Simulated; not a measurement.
`C[SiH2][SiH2]Br` + `CC[O][InH2]` → `CC[O][InH][CH3]` + `[SiH3][SiH2]Br`  (formal exchange of groups at a C–Si bond)

Isolated molecules relaxed with PBE0-D4/def2-TZVP; ΔE leaves out vibrations. CCSD(T)/CBS is the MP2 limit (def2-TZVPP, def2-QZVPP) plus CCSD(T) − MP2 in def2-TZVPP, frozen cores. DFT in def2-TZVPP. B3LYP here is the variant with VWN-RPA as its local correlation; programs differ in this. Elements past krypton have def2 core potentials. For Br, In outer-core shells are correlated without core-valence functions, which leaves a few kJ/mol of doubt a bond. Scalar relativity is left out up to krypton. Each species was taken in one conformer, which may not be the lowest.

`C[SiH2][SiH2]Br`:

```xyz
11

C     0.833   -0.043   -1.501
Si    0.086   -0.924   -0.028
Si   -0.993    0.607    1.372
Br    0.490    2.200    1.894
H     0.057    0.433   -2.104
H     1.377   -0.746   -2.136
H     1.529    0.730   -1.168
H     1.135   -1.609    0.776
H    -0.908   -1.948   -0.461
H    -2.137    1.287    0.709
H    -1.469    0.012    2.647
```

`CC[O][InH2]`:

Cartesian coordinates in Å:
```
C -0.529 -0.010 1.204
C -1.055 -0.444 -0.147
O -0.187 -0.243 -1.223
In 1.672 0.452 -1.291
H -0.294 1.059 1.214
H -1.276 -0.195 1.982
H 0.378 -0.558 1.475
H -1.316 -1.512 -0.101
H -1.993 0.092 -0.353
H 2.160 0.454 -2.927
H 2.440 0.904 0.168
```

`CC[O][InH][CH3]`:

```xyz
14

C     0.955   -0.632   -1.579
C     0.664    0.784   -1.123
O     1.154    1.042    0.160
In    0.189    0.493    1.824
C    -1.728   -0.388    1.454
H     2.027   -0.835   -1.523
H     0.624   -0.794   -2.609
H     0.438   -1.359   -0.943
H     1.142    1.490   -1.817
H    -0.421    0.969   -1.199
H     1.131    0.880    3.195
H    -2.079   -0.105    0.462
H    -2.455   -0.071    2.202
H    -1.642   -1.475    1.497
```

`[SiH3][SiH2]Br`:

```xyz
8

Si    0.582   -0.341    1.009
Si   -0.664    0.172   -0.900
Br    0.295    1.912   -1.914
H    -0.030   -1.501    1.712
H     0.594    0.834    1.918
H     1.972   -0.682    0.615
H    -0.691   -0.952   -1.870
H    -2.059    0.558   -0.570
```

```csv
level,ΔE (kcal/mol),difference from CCSD(T)/CBS
PBE-D4,3.0,1.4
r2SCAN-D4,3.3,1.7
PBE0-D4,3.4,1.8
B3LYP-D4,2.8,1.2
ωB97X-V,3.0,1.4
ωB97M-V,3.3,1.7
B2PLYP,1.7,0.1
PBE,2.6,1.0
r2SCAN,3.2,1.6
PBE0,3.1,1.5
B3LYP,2.1,0.5
HF/def2-TZVPP,3.2,1.6
MP2/def2-TZVPP,0.7,-0.9
SCS-MP2/def2-TZVPP,0.9,-0.7
CCSD/def2-TZVPP,1.6,0.0
CCSD(T)/def2-TZVPP,1.3,-0.3
HF/def2-QZVPP,3.2,1.6
MP2/def2-QZVPP,0.9,-0.7
SCS-MP2/def2-QZVPP,1.1,-0.5
HF/CBS(def2),3.2,1.6
MP2/CBS(def2),1.0,-0.6
CCSD/CBS(def2),1.8,0.2
CCSD(T)/CBS,1.6,0
```

Largest T1 diagnostic among the species: 0.016.

In def2-TZVPP, CCSD(T) changes the Hartree–Fock value by −1.8 kcal/mol (the triples alone add −0.2 kcal/mol) and MP2 changes it by −2.5 kcal/mol.

CCSD(T)/CBS has its own doubt, a few kJ/mol and more with outer-core shells, so smaller differences from it don't rank the levels.

Wall times of runs on species here (8 to 14 atoms): PBE-D4/def2-TZVPP single point (4 runs), 2.4 to 3.6 s each on 2 to 4 threads, plus one NVIDIA H100 GPU for one of the runs; r2SCAN-D4/def2-TZVPP single point (4 runs), 3.2 to 6.5 s each on 2 to 4 threads, plus one NVIDIA H100 GPU for one of the runs; B97M-V/def2-TZVPP single point (3 runs), 7.5 to 12 s each on 2 threads, plus one NVIDIA H100 GPU for one of the runs; wB97M-V/def2-TZVPP single point (4 runs), 3.7 to 17 s each on 2 to 4 threads, plus one NVIDIA H100 GPU for one of the runs; PBE0-D4/def2-TZVP relaxation (4 runs), 21 to 32 s each on 2 to 4 threads, plus one NVIDIA H100 GPU for one of the runs; PBE0-D4/def2-TZVP vibrational analysis (3 runs), 98 s to 5.3 min each on 2 threads, plus one NVIDIA H100 GPU for one of the runs. They ran on AMD EPYC 7R13 or Arm Neoverse V1 (where recorded). Some hosts and some GPUs were shared, so the times are rough. The program was a development build.
